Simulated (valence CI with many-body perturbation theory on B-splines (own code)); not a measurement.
## Ac⁵⁷⁺: electric-dipole lines

Computed by valence CI with perturbative core correlation (CI+MBPT): four valence electrons over a frozen Dirac-Fock core [Ar] 3d10, a basis of 11 s, 11 p, 10 d, 8 f, 5 g, 2 h functions for each j, with the one-electron correlation potential Σ1, the two-electron term Σ2, the three-electron term Σ3, Breit, model QED; selected CI, second order for the rest, scaled by the run's own slope (own B-spline code, finite nucleus).

No measured spectrum was set against this ion. As an estimate, large intervals hold to a few tenths of a per cent, small ones and those within an open d or f shell to about a per cent. Among the levels kept, up to 450 cm⁻¹ of a level comes from second order outside the variational space, and about a tenth of that is noise between levels of different J, which matters for small intervals.

Lines 101 to 150 of 580 in falling wavelength, among levels below 1211.8 eV, chosen from the strongest by gf and those to the six lowest levels. Wavelengths and rates use the calculated energies. Electric multipoles are in the length gauge, E1 and E2 with the static RPA response of the core. Weak lines are less certain than strong ones. Lines between different terms over intervals too small for the method are left out, as are lines whose strength nearly cancels. Where a level lies close to another of its J and parity, the split of strength between their lines is uncertain. The highest levels of a list are the least certain.

Levels are named by their leading jj configuration (3d3/2^4 stands for four electrons in 3d with j = 3/2), which in mixed levels can hold well under half, so a name can repeat and another be missing. Letters in brackets count levels of one name in rising energy.

| λ vac (Å) | Upper | Lower | A (s⁻¹) | log gf | Branch % |
| --- | --- | --- | --- | --- | --- |
| 50.44 | (4s 4p1/2 4p3/2 4f7/2) J=5 [c] | (4s 4p1/2 4p3/2 4d5/2) J=4 [c] | 1.14e+11 | -0.32 | 5.9 |
| 50.37 | (4s 4p1/2 4p3/2 4f7/2) J=3 [b] | (4s 4p1/2 4p3/2 4d5/2) J=3 [b] | 9.74e+10 | -0.59 | 12.2 |
| 50.30 | (4s 4p1/2^2 4f7/2) J=4 | (4s 4p1/2^2 4d5/2) J=3 | 2.86e+11 | -0.01 | 80.5 |
| 50.25 | (4s^2 4p3/2 4f7/2) J=4 | (4s^2 4p3/2 4d5/2) J=4 | 4.40e+10 | -0.82 | 3.6 |
| 50.04 | (4s^2 4p3/2 4f7/2) J=3 | (4s^2 4p3/2 4d5/2) J=2 | 3.27e+11 | -0.07 | 79.7 |
| 49.94 | (4s 4p1/2 4p3/2 4f7/2) J=2 [b] | (4s 4p1/2 4p3/2 4d5/2) J=2 [b] | 2.39e+11 | -0.35 | 27.1 |
| 49.80 | (4s 4p1/2 4p3/2 4f7/2) J=4 [d] | (4s 4p1/2 4p3/2 4d5/2) J=3 [c] | 2.29e+11 | -0.12 | 8.2 |
| 49.77 | (4s 4p1/2 4p3/2 4f7/2) J=3 [d] | (4s 4p1/2 4p3/2 4d5/2) J=3 [c] | 7.28e+10 | -0.72 | 2.4 |
| 49.66 | (4s 4p1/2 4d5/2^2) J=2 [a] | (4s 4p1/2 4p3/2 4d5/2) J=1 [c] | 1.60e+11 | -0.53 | 9.2 |
| 49.46 | (4s 4p1/2 4d3/2 4d5/2) J=4 [b] | (4s 4p1/2 4p3/2 4d3/2) J=3 [c] | 8.04e+10 | -0.58 | 12.0 |
| 49.39 | (4s 4p1/2 4d3/2 4d5/2) J=3 [d] | (4s 4p1/2 4p3/2 4d3/2) J=2 [d] | 7.72e+10 | -0.70 | 2.0 |
| 49.36 | (4s 4p1/2 4p3/2 4f7/2) J=2 [a] | (4s 4p1/2 4p3/2 4d5/2) J=2 [a] | 1.22e+11 | -0.65 | 10.0 |
| 49.30 | (4s 4p1/2 4p3/2 4f5/2) J=4 [d] | (4s 4p1/2 4p3/2 4d5/2) J=3 [a] | 6.42e+10 | -0.68 | 3.6 |
| 48.99 | (4s 4p1/2 4p3/2 4f7/2) J=4 [c] | (4s 4p1/2 4p3/2 4d5/2) J=4 [b] | 4.90e+10 | -0.80 | 2.5 |
| 48.94 | (4s 4p1/2 4p3/2 4f7/2) J=6 | (4s 4p1/2 4p3/2 4d5/2) J=5 | 3.50e+11 | 0.21 | 92.0 |
| 48.86 | (4s 4p1/2 4d3/2 4d5/2) J=3 [b] | (4s 4p1/2 4p3/2 4d3/2) J=3 [c] | 1.05e+11 | -0.58 | 11.4 |
| 48.85 | (4s 4p1/2 4p3/2 4f7/2) J=4 [a] | (4s 4p1/2 4p3/2 4d5/2) J=4 [a] | 7.26e+10 | -0.63 | 6.7 |
| 48.83 | (4s 4p1/2 4p3/2 4d5/2) J=2 [b] | (4s 4p1/2 4p3/2^2) J=2 [b] | 1.84e+11 | -0.48 | 16.5 |
| 48.79 | (4s 4p1/2 4p3/2 4f7/2) J=5 [c] | (4s 4p1/2 4p3/2 4d5/2) J=4 [b] | 2.65e+11 | 0.02 | 13.6 |
| 48.73 | (4s 4p1/2 4p3/2 4f7/2) J=5 [a] | (4s 4p1/2 4p3/2 4d5/2) J=4 [a] | 2.99e+11 | 0.07 | 51.8 |
| 48.69 | (4s^2 4p3/2 4f7/2) J=5 | (4s^2 4p3/2 4d5/2) J=4 | 4.75e+11 | 0.27 | 100.0 |
| 48.55 | (4s 4p1/2 4d3/2 4d5/2) J=4 [b] | (4s 4p1/2 4p3/2 4d3/2) J=3 [b] | 5.18e+10 | -0.78 | 7.7 |
| 48.50 | (4s 4p1/2 4d5/2^2) J=3 [a] | (4s 4p1/2 4p3/2 4d5/2) J=2 [c] | 3.85e+11 | -0.02 | 21.6 |
| 48.34 | (4s 4p1/2 4d3/2 4d5/2) J=4 [a] | (4s 4p1/2 4p3/2 4d3/2) J=4 | 4.98e+10 | -0.80 | 12.6 |
| 48.31 | (4s 4p1/2 4p3/2 4f7/2) J=5 [b] | (4s 4p1/2 4p3/2 4d5/2) J=5 | 1.83e+11 | -0.15 | 33.2 |
| 48.28 | (4s^2 4p3/2 4f5/2) J=4 | (4s^2 4p3/2 4d5/2) J=4 | 1.35e+11 | -0.37 | 9.1 |
| 48.22 | (4s^2 4p3/2 4f7/2) J=2 | (4s^2 4p3/2 4d5/2) J=2 | 3.16e+11 | -0.26 | 57.1 |
| 48.17 | (4s 4p1/2 4d5/2^2) J=2 [a] | (4s 4p1/2 4p3/2 4d5/2) J=1 [b] | 2.59e+11 | -0.35 | 15.0 |
| 48.14 | (4s 4p1/2 4d5/2^2) J=4 [a] | (4s 4p1/2 4p3/2 4d5/2) J=3 [c] | 4.16e+11 | 0.11 | 19.4 |
| 48.01 | (4s 4p1/2 4p3/2 4f5/2) J=5 | (4s 4p1/2 4p3/2 4d5/2) J=4 [a] | 1.56e+11 | -0.23 | 16.9 |
| 48.00 | (4s 4p1/2 4p3/2 4f5/2) J=2 [d] | (4s 4p1/2 4p3/2 4d5/2) J=2 [a] | 8.68e+10 | -0.82 | 3.2 |
| 48.00 | (4s 4p1/2 4d5/2^2) J=1 [a] | (4s 4p1/2 4p3/2 4d5/2) J=2 [d] | 1.64e+11 | -0.77 | 9.2 |
| 47.99 | (4s 4p1/2 4p3/2 4f7/2) J=2 [c] | (4s 4p1/2 4p3/2 4d5/2) J=1 [a] | 1.73e+11 | -0.52 | 8.3 |
| 47.99 | (4s 4p1/2 4p3/2 4f7/2) J=4 [d] | (4s 4p1/2 4p3/2 4d5/2) J=3 [b] | 2.05e+11 | -0.20 | 7.4 |
| 47.90 | (4s 4p1/2 4p3/2 4f7/2) J=3 [e] | (4s 4p1/2 4p3/2 4d5/2) J=2 [b] | 9.94e+10 | -0.62 | 3.6 |
| 47.88 | (4s 4p1/2 4d5/2^2) J=2 [b] | (4s 4p1/2 4p3/2 4d5/2) J=3 [d] | 1.49e+11 | -0.59 | 9.4 |
| 47.66 | (4s 4p1/2 4d5/2^2) J=4 [b] | (4s 4p1/2 4p3/2 4d5/2) J=3 [d] | 1.08e+12 | 0.52 | 57.1 |
| 47.57 | (4s 4p1/2 4d5/2^2) J=2 [b] | (4s 4p1/2 4p3/2 4d5/2) J=2 [c] | 3.25e+11 | -0.26 | 20.4 |
| 47.57 | (4s 4p1/2 4d5/2^2) J=3 [b] | (4s 4p1/2 4p3/2 4d5/2) J=2 [d] | 1.28e+12 | 0.48 | 54.5 |
| 47.43 | (4s 4p1/2 4d5/2^2) J=5 | (4s 4p1/2 4p3/2 4d5/2) J=4 [c] | 6.46e+11 | 0.38 | 42.3 |
| 47.34 | (4s 4p1/2 4p3/2 4f7/2) J=4 [c] | (4s 4p1/2 4p3/2 4d5/2) J=3 [a] | 5.08e+10 | -0.81 | 2.6 |
| 47.30 | (4p1/2^2 4p3/2 4d5/2) J=2 | (4p1/2^2 4p3/2^2) J=2 | 3.17e+11 | -0.27 | 17.8 |
| 47.28 | (4s 4p1/2 4d5/2^2) J=2 [b] | (4s 4p1/2 4p3/2 4d5/2) J=1 [c] | 2.22e+11 | -0.43 | 13.9 |
| 47.26 | (4s^2 4d5/2^2) J=2 | (4s^2 4p3/2 4d5/2) J=1 | 6.04e+11 | 0.01 | 39.2 |
| 47.23 | (4s 4p3/2^2 4d5/2) J=1 | (4s 4p3/2^3) J=2 | 3.69e+11 | -0.43 | 15.1 |
| 47.22 | (4s 4p1/2 4p3/2 4f7/2) J=3 [e] | (4s 4p1/2 4p3/2 4d5/2) J=3 [b] | 1.27e+11 | -0.53 | 4.6 |
| 47.21 | (4s^2 4d3/2 4d5/2) J=3 | (4s^2 4p3/2 4d3/2) J=3 | 1.51e+11 | -0.45 | 3.8 |
| 47.19 | (4s 4p1/2 4p3/2 4d5/2) J=1 [a] | (4s 4p1/2 4p3/2^2) J=0 | 1.83e+11 | -0.74 | 17.3 |
| 47.18 | (4s 4p1/2 4d3/2 4d5/2) J=3 [b] | (4s 4p1/2 4p3/2 4d3/2) J=2 [b] | 1.70e+11 | -0.40 | 18.5 |
| 47.15 | (4s 4p1/2^2 4d5/2) J=2 | (4s 4p1/2^2 4p3/2) J=1 | 4.69e+11 | -0.11 | 72.9 |

**Question.** How does gf follow from A for the line at 50.37 Å?

**Answer.** gf = 1.4992 × (2J+1)_upper × A / σ², with σ = 1985302 cm⁻¹ and 2J+1 = 7: gf = 0.259.

Cost: the run behind this took 2.3 min of wall time on one thread of Arm Neoverse V2. The host was shared, so the time is rough.
